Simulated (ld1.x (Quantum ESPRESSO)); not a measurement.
# Transferability test, PAW potential for Ra (Z = 88)

Ra (Z = 88), PAW, made with ld1.x (Quantum ESPRESSO) 7.5 (PBE, fully relativistic). Core [Xe] 4f14 5d10, reference 6s2 6p6 6d0 7s0 7p0 (charge +2). Waves: 6s (bound): rcut 2.55, rcutus 2.75 bohr; 7s (bound, empty): rcut 2.55, rcutus 2.75 bohr; 6p (bound): rcut 2.60, rcutus 2.95 bohr; 7p (bound, empty): rcut 2.60, rcutus 2.95 bohr; 6d (bound, empty): rcut 2.50, rcutus 3.10 bohr; 6d channel at 0.15 Ry: rcut 2.50, rcutus 3.10 bohr; 5f channel at 0.4 Ry: rcut 2.70, rcutus 3.10 bohr; 5f channel at 0.75 Ry: rcut 2.70, rcutus 3.10 bohr. Local part: all-electron potential smoothed inside 2.45 bohr (lloc = -1). Core correction: Bessel-smoothed model core, default radius (core density twice the valence density). Augmentation charge: PSQ, radius 2.80 bohr.

Open shells are filled in proportion to 2j + 1 (rel_dist='average').

Energies are relative to the spin-unpolarised reference configuration 6s2 6p6 6d0 7s0 7p0; without spin polarisation the order of configurations can differ from experiment.

```json
{"valence configuration": "6s2 6p6 6d0 7s2 7p0", "charge": "0", "ΔE all-electron (eV)": "-15.573", "error AE − PS (meV)": "+7.0"}
{"valence configuration": "6s2 6p6 6d0 7s1 7p0", "charge": "+1", "ΔE all-electron (eV)": "-10.131", "error AE − PS (meV)": "+2.9"}
{"valence configuration": "6s2 6p6 6d0 7s1.5 7p0", "charge": "+0.5", "ΔE all-electron (eV)": "-13.404", "error AE − PS (meV)": "+5.2"}
{"valence configuration": "6s2 6p6 6d0 7s0 7p1", "charge": "+1", "ΔE all-electron (eV)": "-7.133", "error AE − PS (meV)": "-0.1"}
{"valence configuration": "6s2 6p6 6d0 7s0 7p2", "charge": "0", "ΔE all-electron (eV)": "-10.849", "error AE − PS (meV)": "-0.1"}
{"valence configuration": "6s2 6p6 6d1 7s0 7p0", "charge": "+1", "ΔE all-electron (eV)": "-8.488", "error AE − PS (meV)": "+0.2"}
```

Problem. What are ΔE and the potential's error for 6s2 6p5 6d0 7s2 7p0?

Solution. ΔE = 5.635 eV all-electron; the error (AE − PS) is +9.0 meV.

Levels in the configuration 6s2 6p6 6d0 7s1.5 7p0:

```tsv
level	all-electron (eV)	pseudo (eV)
6s j=1/2	-37.441	-37.448
6p j=1/2	-23.407	-23.403
6p j=3/2	-17.764	-17.757
7s j=1/2	-5.419	-5.423
```

The ghost test of this file was not conclusive.

Run time: the calculation behind this took 5.1 s (wall time) on one thread (processor not recorded).
